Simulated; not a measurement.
A set of 12 reactions (ligand exchange), with CCSD(T)/CBS values in kJ/mol:

```tsv
reaction	ΔE
`BO[CH2][GeH3]` + `C=C([SiH3])S` → `BSC(=C)[SiH3]` + `O[CH2][GeH3]`	42.4
`[SiH3][GaH2]` + `CC(N)S` → `CC(S)N[SiH3]` + `[GaH3]`	-34.6
`BB1C=C1` + `OCO` → `BOCO` + `B1C=C1`	-130.9
`BN([SiH3])[SiH3]` + `CN[SiH3]` → `CN([SiH3])[SiH3]` + `BN[SiH3]`	-14.3
`C#C[SiH3]` + `NBS` → `[SiH3]NBS` + `C#C`	-7.7
`[CH3][SnH2][CH2]F` + H–F → `[CH3][SnH2][F]` + `CF`	-95.0
`CNB(C)O` + `OCF` → `CB(O)OCF` + CH₃NH₂	-18.2
`[SiH3]C=S` + `C[NH][AlH][F]` → `C[N]([SiH3])[AlH][F]` + `C=S`	-52.4
`CCS[SiH2]C` + `CC(=O)O` → `C[SiH2]OC(C)=O` + `CCS`	-28.5
`[CH3][Al]([AlH2])[SiH3]` + `CCN` → `CC[NH][AlH2]` + `[CH3][AlH][SiH3]`	-96.3
`[SiH3]N[AsH2]` + `[SiH3][NH][GeH3]` → `[SiH3][N]([SiH3])[GeH3]` + `N[AsH2]`	-5.2
`B[Si](F)(F)F` + `[NH2][GaH2]` → `B[NH][GaH2]` + `F[SiH](F)F`	-160.8
```

Isolated molecules relaxed with PBE0-D4/def2-TZVP; ΔE leaves out vibrations. CBS: MP2 limit from def2 TZ/QZ plus the TZ coupled-cluster correction, frozen cores. This one scheme is used for every species. Functionals use def2-TZVPP. B3LYP here is the variant with VWN-RPA as its local correlation; programs differ in this. Elements past krypton have def2 core potentials. For As, Ga, Ge, Sn outer-core shells are correlated without core-valence functions, which leaves a few kJ/mol of doubt a bond. Scalar relativity is left out up to krypton. One conformer a species, not always the lowest.

**Question.** Give the mean, mean absolute and largest difference (level minus CCSD(T)/CBS, kJ/mol) for: r2SCAN-D4, PBE0-D4, ωB97X-V, ωB97M-V, B2PLYP, PBE, r2SCAN, PBE0, B3LYP, HF/def2-TZVPP, CCSD/def2-TZVPP, HF/def2-QZVPP, MP2/def2-QZVPP, MP2/CBS(def2). (An estimate is asked.)

**Answer.** Computed: 
```
          level  mean  mean absolute  largest
      r2SCAN-D4   0.8            2.8    -10.4
        PBE0-D4   4.8            5.6     14.2
        ωB97X-V  -0.2            2.4    -10.6
        ωB97M-V  -1.9            3.0    -10.0
         B2PLYP  -1.3            4.3    -11.3
            PBE   7.6            8.9     17.2
         r2SCAN   1.1            3.2    -11.6
           PBE0   5.6            6.7     15.5
          B3LYP   1.1            5.0    -16.3
  HF/def2-TZVPP  -4.6            9.2    -29.9
CCSD/def2-TZVPP  -0.7            1.9     -5.7
  HF/def2-QZVPP  -5.4           10.2    -33.3
 MP2/def2-QZVPP  -3.0            3.9    -12.2
  MP2/CBS(def2)  -2.4            3.7    -12.1
```

The largest T1 diagnostic in the set is 0.016, for `C=S` (customary mark 0.02).

CCSD(T)/CBS is a level of theory with its own doubt, and the functionals carry their triple-zeta basis error, so these figures describe this set and don't rank the functionals.

Wall times of runs on species here (2 to 15 atoms): PBE0-D4/def2-TZVPP single point (48 runs), 0.15 to 5.5 s each on 2 to 4 threads, plus one NVIDIA H100 GPU for 2 of the runs; B97M-V/def2-TZVPP single point (39 runs), 0.45 to 16 s each on 2 to 4 threads; MP2/def2-QZVPP single point (40 runs), 4.3 to 47 s each on 2 to 4 threads, plus one NVIDIA H100 GPU for 2 of the runs; PBE0-D4/def2-TZVP vibrational analysis (39 runs), 1.2 s to 4 min each on 2 to 4 threads. They ran on various AMD EPYC, Arm Neoverse and Intel Xeon processors (where recorded). Some hosts and some GPUs were shared, so the times are rough. The program was a development build.
